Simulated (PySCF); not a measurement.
## Computed structure and properties of [ThSF]+

System: [ThSF]+ (singlet); start: template (Cs). Method: PySCF 2.14.0, RKS PBE0, Th Stuttgart RSC 1997 with ECP60, S def2-SVP, F def2-SVP; non-relativistic Hamiltonian with scalar-relativistic core potentials where named; density fitting; no spin-orbit coupling.

Input of the relaxation:

```python
mol = gto.M(atom='''
Th    -0.11640     0.00000    -0.16746
S      2.05490     0.00000     0.80424
F     -2.03650     0.00000     0.69184''',
    basis={'Th': 'Stuttgart RSC 1997', 'S': 'def2-SVP', 'F': 'def2-SVP'},
    ecp={'Th': 'Stuttgart RSC 1997'},
    charge=1, spin=0)
mf = dft.RKS(mol, xc='PBE0')
mf.grids.atom_grid = (50, 194)  # f atoms: unpruned, at least (60, 302)
mf = mf.density_fit()  # fitting sets: Th AutoAux, S def2-universal-JKFIT, F def2-universal-JKFIT
mf.conv_tol = 1e-08; mf.max_cycle = 55
mf.kernel(dm0)  # dm0: converged density of the start geometry
# quasi-Newton relaxation in Cartesian coordinates to a largest gradient under 0.00045 Eh/bohr, steps kept in the point group
```

Run from Python with OMP_NUM_THREADS=2; the lines above give its settings. Where DIIS fails, smearing, a level shift and second-order steps follow.
It took 25 s on 2 threads of Intel(R) Xeon(R) 6975P-C (Granite Rapids), on a shared host, from the converged density of the start.

Course of the relaxation:

| step | energy above end (eV) | largest force component within the symmetry (eV/Å) |
| --- | --- | --- |
| 0 | 0.2237 | 1.498 |
| 1 | 0.1153 | 0.520 |
| 2 | 0.0517 | 0.487 |
| 3 | 0.0039 | 0.343 |
| 4 | 0.0008 | 0.074 |
| 5 | 0.0000 | 0.043 |
| 6 | 0.0000 | 0.009 |

Relaxed geometry (Cs):

```xyz
3

Th   -0.1373    0.0000   -0.4032
S     1.7867    0.0000    0.9109
F    -1.7474    0.0000    0.8208
```

```json
{"contact": "Th1–S2 (S)", "Å": "2.330"}
{"contact": "Th1–F3 (F)", "Å": "2.023"}
```

On the finer grid (75, 302):

```
HOMO                                                          : -12.23 eV
LUMO                                                          : -8.00 eV
Dipole about the centre of mass                               : 6.32 D
Set of Mulliken populations of Th1 outside the core potential : s 4.16, p 12.07, d 11.74, f 0.68
D3(BJ) dispersion energy (not in the energies)                : -0.074 eV
```

```
atom  Mulliken (e)  Löwdin (e)  spin (e)
 Th1          1.35        0.25      0.00
  S2         -0.02        0.66      0.00
  F3         -0.32        0.09      0.00
```

On the grid (50, 194), as all that follows. Harmonic modes: a minimum; lowest 119 cm⁻¹ (negative: unstable), highest 637 cm⁻¹, zero-point energy 0.079 eV.

Rigid scan of S along the line from its metal:

| distance to S2 (Å) | energy (eV) |
| --- | --- |
| 2.03 | 1.808 |
| 2.13 | 0.704 |
| 2.23 | 0.155 |
| 2.33 | 0.000 |
| 2.43 | 0.120 |
| 2.53 | 0.425 |
| 2.63 | 0.853 |
| 2.78 | 1.623 |

Taking off one F (charge -1, singlet; the rest: singlet) in vacuum, both parts rigid, costs 17.67 eV; the small basis without counterpoise inflates it. Most of it is the attraction of opposite charges; other ways to part are cheaper, and one spin state was tried for the rest.

Rigid scan of F along the line from its metal:

```
distance to F3 (Å)  energy (eV)
              1.72        1.824
              1.82        0.698
              1.92        0.150
              2.02        0.000
              2.12        0.114
              2.22        0.396
              2.42        1.226
              2.72        2.678
              3.12        4.459
              3.62        6.145
```

One start shape was tried, so this needn't be the lowest isomer.

No other spin state of this charge was computed.
